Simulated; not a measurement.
Reactions of C2H3AlClF (`C=[C](Cl)[AlH][F]`).

Calculated with an electronic-structure code (gas phase, PBE0-D4/def2-TZVP geometries, no zero-point term in ΔE). CCSD(T)/CBS adds triple-zeta CCSD(T) − MP2 to the extrapolated MP2 energy (def2 sets, frozen cores). This one scheme is used for every species, atoms too. Functionals use def2-TZVPP. No spin–orbit coupling; open shells (•) take unrestricted orbitals. Spin–orbit coupling would lower the free atoms: a little for Al, C, Cl, F. Bonds to Br, Se are less sure, by a few kJ/mol each and by 10 to 20 or more in all where they break to atoms, as the def2 sets lack core-valence functions. Scalar relativity is left out up to krypton. One conformer a species, not always the lowest.

| reaction | CCSD/CBS(def2) (kcal/mol) | PBE-D4 (kcal/mol) | ωB97M-V (kcal/mol) | CCSD(T)/CBS(def2) (kcal/mol) |
| --- | --- | --- | --- | --- |
| `C=[C](Cl)[AlH][F]` + H₂ → `C=[CH][AlH][F]` + HCl | -18.9 | -14.3 | -17.3 | -17.3 |
| `C=[C](Cl)[AlH][F]` + BH₃ → `B[C](=C)[AlH][F]` + HCl | -18.7 | -17.7 | -18.3 | -18.5 |
| `C=[C](Cl)[AlH][F]` + HBr → `[F][AlH][Br]` + `C=CCl` | -36.9 | -34.3 | -35.7 | -36.2 |
| `C=[C](Cl)[AlH][F]` + H₂ → `C=CCl` + `[F][AlH2]` | -2.1 | -0.2 | -1.3 | -0.8 |
| `C=[C](Cl)[AlH][F]` + `C[SeH]` → `C[Se][AlH][F]` + `C=CCl` | -25.3 | -24.8 | -24.2 | -25.2 |
| `C=[C](Cl)[AlH][F]` + `C=O` → `O=[CH][AlH][F]` + `C=CCl` | 8.0 | 6.9 | 7.5 | 8.2 |
| `C=[C](Cl)[AlH][F]` + `N[SiH2]N` → `N[SiH2][NH][AlH][F]` + `C=CCl` | -22.2 | -20.4 | -21.7 | -22.0 |
| `C=[C](Cl)[AlH][F]` → Al• + 2 C• + Cl• + F• + 3 H• | 706.9 | 735.8 | 720.7 | 720.2 |
| `C=[C](Cl)[AlH][F]` + `BO` → `O[BH][AlH][F]` + `C=CCl` | 12.3 | 10.4 | 12.9 | 12.6 |
| `C=[C](Cl)[AlH][F]` + `[SiH3]S` → `[F][AlH][S][SiH3]` + `C=CCl` | -26.2 | -25.6 | -25.6 | -26.1 |

Largest T1 diagnostic: 0.018, for Al•.

Wall-clock times of runs on species here (2 to 11 atoms): PBE-D4/def2-TZVPP single point (20 runs), 0.1 to 3.8 s each; PBE0-D4/def2-TZVP vibrational analysis (19 runs), 0.15 s to 3.4 min each. They ran on 2 to 4 threads of various AMD EPYC, Arm Neoverse and Intel Xeon processors (where recorded). Some hosts were shared, so the times are rough. The program was a development build.
